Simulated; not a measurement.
Species: Mc. Configuration: [Rn] 5f14 6d10 7s2 7p2.5 7d0.5 (fractional occupations, a model configuration). All-electron calculation, Dirac Kohn-Sham, PBE, spin-unpolarised, spherical densities, point nucleus; open shells fill j = l - 1/2 first. Program: a radial shooting solver on a logarithmic mesh with Libxc functionals.

Unscreened Slater integrals over Kohn-Sham orbitals (cm^-1). Large and small components are both included. Empty in this configuration: 7d5/2.

F0(7d3/2,7d3/2): 14308
F2(7d3/2,7d3/2): 7399.7
F0(7d3/2,7p3/2): 18709
F2(7d3/2,7p3/2): 3259.6
G1(7d3/2,7p3/2): 1900.5
G3(7d3/2,7p3/2): 1111.4
F0(7d3/2,7p1/2): 18852
G1(7d3/2,7p1/2): 539.46
F0(7d3/2,7s1/2): 18887
G2(7d3/2,7s1/2): 153.09
F0(7d3/2,7d5/2): 14173
F2(7d3/2,7d5/2): 7387.2
G2(7d3/2,7d5/2): 7384.7
G4(7d3/2,7d5/2): 4821.8
F0(7p3/2,7p3/2): 55281
F2(7p3/2,7p3/2): 29335
F0(7p3/2,7p1/2): 63597
G2(7p3/2,7p1/2): 26793
F0(7p3/2,7s1/2): 66677
G1(7p3/2,7s1/2): 24991
F0(7p3/2,7d5/2): 18190
F2(7p3/2,7d5/2): 2955.0
G1(7p3/2,7d5/2): 1517.6
G3(7p3/2,7d5/2): 896.32
F0(7p1/2,7p1/2): 79097
F0(7p1/2,7s1/2): 86202
G1(7p1/2,7s1/2): 56845
F0(7p1/2,7d5/2): 18302
G3(7p1/2,7d5/2): 243.49
F0(7s1/2,7s1/2): 96097
F0(7s1/2,7d5/2): 18331
G2(7s1/2,7d5/2): 97.625
F0(7d5/2,7d5/2): 14045
F2(7d5/2,7d5/2): 7383.3
F4(7d5/2,7d5/2): 4834.0

Time and hardware: the run behind this took 0.4 s of wall time on one thread (processor not recorded).
